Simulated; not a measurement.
The nuclear charge of neutral californium is varied continuously with 98 electrons held in [Rn] 5f10 7s2. Method: Dirac Kohn-Sham, PBE, spin-unpolarised, spherical densities, point nucleus; open shells are shared between the two j in proportion to 2j + 1; computed with a radial shooting solver on a logarithmic mesh with Libxc functionals. By the Hellmann-Feynman theorem dE/dZ = E(electron-nucleus)/Z, the electronic potential at the nucleus.

[
 {"Z": "97.8", "E (hartree)": "-32931.7680", "E(electron-nucleus)/Z (hartree)": "-885.276", "HOMO": "5f7/2", "e(HOMO) (eV)": "-1.144", "<r> HOMO (bohr)": "1.269"},
 {"Z": "97.9", "E (hartree)": "-33020.3824", "E(electron-nucleus)/Z (hartree)": "-887.013", "HOMO": "5f7/2", "e(HOMO) (eV)": "-2.167", "<r> HOMO (bohr)": "1.251"},
 {"Z": "98", "E (hartree)": "-33109.1706", "E(electron-nucleus)/Z (hartree)": "-888.752", "HOMO": "5f7/2", "e(HOMO) (eV)": "-3.238", "<r> HOMO (bohr)": "1.236"},
 {"Z": "98.1", "E (hartree)": "-33198.1330", "E(electron-nucleus)/Z (hartree)": "-890.494", "HOMO": "5f7/2", "e(HOMO) (eV)": "-4.352", "<r> HOMO (bohr)": "1.221"},
 {"Z": "98.2", "E (hartree)": "-33287.2696", "E(electron-nucleus)/Z (hartree)": "-892.239", "HOMO": "7s1/2", "e(HOMO) (eV)": "-5.235", "<r> HOMO (bohr)": "3.787"},
 {"Z": "98.3", "E (hartree)": "-33376.5808", "E(electron-nucleus)/Z (hartree)": "-893.986", "HOMO": "7s1/2", "e(HOMO) (eV)": "-5.887", "<r> HOMO (bohr)": "3.720"},
 {"Z": "98.4", "E (hartree)": "-33466.0669", "E(electron-nucleus)/Z (hartree)": "-895.736", "HOMO": "7s1/2", "e(HOMO) (eV)": "-6.556", "<r> HOMO (bohr)": "3.656"},
 {"Z": "98.5", "E (hartree)": "-33555.7282", "E(electron-nucleus)/Z (hartree)": "-897.489", "HOMO": "7s1/2", "e(HOMO) (eV)": "-7.244", "<r> HOMO (bohr)": "3.597"},
 {"Z": "98.6", "E (hartree)": "-33645.5649", "E(electron-nucleus)/Z (hartree)": "-899.245", "HOMO": "7s1/2", "e(HOMO) (eV)": "-7.948", "<r> HOMO (bohr)": "3.541"},
 {"Z": "98.7", "E (hartree)": "-33735.5773", "E(electron-nucleus)/Z (hartree)": "-901.004", "HOMO": "7s1/2", "e(HOMO) (eV)": "-8.668", "<r> HOMO (bohr)": "3.487"},
 {"Z": "98.8", "E (hartree)": "-33825.7658", "E(electron-nucleus)/Z (hartree)": "-902.767", "HOMO": "7s1/2", "e(HOMO) (eV)": "-9.404", "<r> HOMO (bohr)": "3.437"},
 {"Z": "98.9", "E (hartree)": "-33916.1308", "E(electron-nucleus)/Z (hartree)": "-904.532", "HOMO": "7s1/2", "e(HOMO) (eV)": "-10.155", "<r> HOMO (bohr)": "3.389"},
 {"Z": "99", "E (hartree)": "-34006.6724", "E(electron-nucleus)/Z (hartree)": "-906.301", "HOMO": "7s1/2", "e(HOMO) (eV)": "-10.921", "<r> HOMO (bohr)": "3.343"}
]

The central difference of E at Z = 98 is -888.753 hartree, to compare with the third column; the second derivative is -17.4 hartree.

Time and hardware: 13 timed runs behind this took 0.21 to 0.39 s of wall time each (median 0.22 s), on one thread (processor not recorded).
